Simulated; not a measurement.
Reactions of `OB(O)[Se]C(F)(F)F`.

Program: an electronic-structure code. Geometries: PBE0-D4/def2-TZVP. ΔE: electronic, gas phase. CCSD(T)/CBS is the MP2 limit (def2-TZVPP, def2-QZVPP) plus CCSD(T) − MP2 in def2-TZVPP, frozen cores. This one scheme is used for every species. Functionals use def2-TZVPP. B3LYP here is the variant with VWN-RPA as its local correlation; programs differ in this. def2 core potentials past Kr. For Ge, Sb, Se, Te outer-core shells are correlated without core-valence functions, which leaves a few kJ/mol of doubt a bond. Scalar relativity is left out up to krypton. One conformer a species, not always the lowest.

```json
{"reaction": "`OB(O)[Se]C(F)(F)F` + `BS` → `OB(O)BS` + `FC(F)(F)[SeH]`", "CCSD(T)/CBS(def2) (kJ/mol)": "?"}
{"reaction": "`OB(O)[Se]C(F)(F)F` + `Cc1ccsc1` → `OB(O)c1ccsc1` + `C[Se]C(F)(F)F`", "CCSD(T)/CBS(def2) (kJ/mol)": "34"}
{"reaction": "`OB(O)[Se]C(F)(F)F` + `C[O][GeH3]` → `C[Se]C(F)(F)F` + `OB(O)[O][GeH3]`", "CCSD(T)/CBS(def2) (kJ/mol)": "?"}
{"reaction": "`OB(O)[Se]C(F)(F)F` + H₂S → `OB(O)S` + `FC(F)(F)[SeH]`", "CCSD(T)/CBS(def2) (kJ/mol)": "?"}
{"reaction": "`OB(O)[Se]C(F)(F)F` + `CCOBF` → `CC[Se]B(O)O` + `FBOC(F)(F)F`", "CCSD(T)/CBS(def2) (kJ/mol)": "-56"}
{"reaction": "`OB(O)[Se]C(F)(F)F` + `COBCl` → `C[Se]B(O)O` + `FC(F)(F)OBCl`", "CCSD(T)/CBS(def2) (kJ/mol)": "-60"}
{"reaction": "`OB(O)[Se]C(F)(F)F` + `CC[Te]C` → `CC[Te]B(O)O` + `C[Se]C(F)(F)F`", "CCSD(T)/CBS(def2) (kJ/mol)": "19"}
{"reaction": "`OB(O)[Se]C(F)(F)F` + `[CH3][SbH2]` → `O[B](O)[SbH2]` + `C[Se]C(F)(F)F`", "CCSD(T)/CBS(def2) (kJ/mol)": "79"}
{"reaction": "`OB(O)[Se]C(F)(F)F` + CH₃NH₂ → `FC(F)(F)[SeH]` + `NCB(O)O`", "CCSD(T)/CBS(def2) (kJ/mol)": "44"}
{"reaction": "`OB(O)[Se]C(F)(F)F` + `CO[SiH3]` → `OB(O)O[SiH3]` + `C[Se]C(F)(F)F`", "CCSD(T)/CBS(def2) (kJ/mol)": "-135"}
```

Q: Fill in the missing values. (An estimate is asked.)

A: The calculation gave: `OB(O)[Se]C(F)(F)F` + `BS` → `OB(O)BS` + `FC(F)(F)[SeH]`: +72.7 kJ/mol; `OB(O)[Se]C(F)(F)F` + `C[O][GeH3]` → `C[Se]C(F)(F)F` + `OB(O)[O][GeH3]`: -139.3 kJ/mol; `OB(O)[Se]C(F)(F)F` + H₂S → `OB(O)S` + `FC(F)(F)[SeH]`: +5.8 kJ/mol.

Largest T1 diagnostic: 0.015, for `OB(O)BS`.

Wall-clock times of runs on species here (3 to 13 atoms): PBE0-D4/def2-TZVPP single point (25 runs), 0.25 to 6.5 s each on 2 to 4 threads, plus one NVIDIA H100 GPU for 4 of the runs; MP2/def2-QZVPP single point (23 runs), 4.7 to 47 s each on 2 to 4 threads, plus one NVIDIA H100 GPU for 6 of the runs; PBE0-D4/def2-TZVP relaxation (25 runs), 0.6 s to 2.5 min each on 2 to 4 threads, plus one NVIDIA H100 GPU for 6 of the runs; PBE0-D4/def2-TZVP vibrational analysis (18 runs), 2.9 s to 3.8 min each on 2 to 4 threads. They ran on various AMD EPYC, Arm Neoverse and Intel Xeon processors (where recorded). Some hosts and some GPUs were shared with other jobs. The program was a development build.
